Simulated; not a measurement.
`P[PH][GaH2]` + `C1N[SiH2]1` → `PN1C[SiH2]1` + `[PH2][GaH2]` at 298.15 K and 1 bar (cleavage of the P–P bond).

Program: an electronic-structure code. Geometries: PBE0-D4/def2-TZVP. ΔE: electronic, gas phase. CCSD(T)/CBS adds triple-zeta CCSD(T) − MP2 to the extrapolated MP2 energy (def2 sets, frozen cores). For Ga outer-core shells are correlated without core-valence functions, which leaves a few kJ/mol of doubt a bond. Scalar relativity is left out up to krypton. Each species was taken in one conformer, which may not be the lowest.

| species | CCSD(T)/CBS energy (Eh) | H − E (kJ/mol) | S (J/(mol·K)) |
| --- | --- | --- | --- |
| `P[PH][GaH2]` | -2608.80809 | 127.6 | 332.9 |
| `C1N[SiH2]1` | -384.79623 | 167.2 | 268.2 |
| `PN1C[SiH2]1` | -726.33407 | 193.9 | 319.0 |
| `[PH2][GaH2]` | -2267.26620 | 94.5 | 289.3 |

H − E and S are ideal-gas, rigid-rotor, harmonic terms from PBE0-D4/def2-TZVP, for one conformer and one mirror image of each species. 1 Eh = 2625.50 kJ/mol, R = 8.31446 J/(mol·K).

By hand: ΔE, ΔH, ΔS and ΔG.

ΔE = (-726.33407) + (-2267.26620) − (-2608.80809) − (-384.79623) = 0.00405 Eh = 10.6 kJ/mol. Δ(H − E) = 193.9 + 94.5 − 127.6 − 167.2 = -6.4, so ΔH = 4.2 kJ/mol. ΔS = 319.0 + 289.3 − 332.9 − 268.2 = 7.2 J/(mol·K). ΔG = 4.2 − 298.15 × (7.2)/1000 = 2.1 kJ/mol.

By hand: the equilibrium constant, and the temperature at which ΔG would vanish if ΔH and ΔS stayed fixed.

log₁₀ K = −ΔG/(RT ln 10) = -0.4. ΔG = 0 at ΔH/ΔS = 583 K, though so small a ΔH makes that figure unsure.

TΔS isn't small against ΔH here. The sign of ΔG lies within the doubt. A doubt of 5 kJ/mol in ΔE shifts log₁₀ K by 0.9 here. Other conformers and mirror images would add mixing entropy, several J/(mol·K) or more a flexible species. These are equilibria of isolated gas molecules and say nothing of rates. Largest T1 diagnostic: 0.014 (customary marks: 0.02 for closed shells, 0.045 for open ones).

Wall times of runs on species here (6 to 10 atoms): PBE0-D4/def2-TZVP relaxation (4 runs), 21 to 72 s each; PBE0-D4/def2-TZVP vibrational analysis (4 runs), 67 s to 3.1 min each. They ran on 2 threads of various Arm Neoverse processors. The hosts were shared with other jobs. The program was a development build.
